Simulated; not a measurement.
Results of a calculation; reference values are marked as such.
Species: Cl V. Configuration: [Ne] 3s2 3p1. Code: a radial shooting solver on a logarithmic mesh with Libxc functionals. Model: non-relativistic Kohn-Sham, PBEsol, spin-polarised, spherical densities, point nucleus; open shells are filled with parallel spins first.

X-ray form factor f0, the Fourier transform of the density (f0(0) = 13):

sin(theta)/lambda (1/angstrom),f0 (electrons)
0.05,12.849
0.1,12.423
0.15,11.794
0.2,11.052
0.25,10.285
0.3,9.555
0.4,8.320
0.5,7.367
0.6,6.576
0.8,5.173
1,3.960
1.25,2.838
1.5,2.138
2,1.493

Timing: the run behind this needed 0.17 s (wall time) on one thread (processor not recorded).
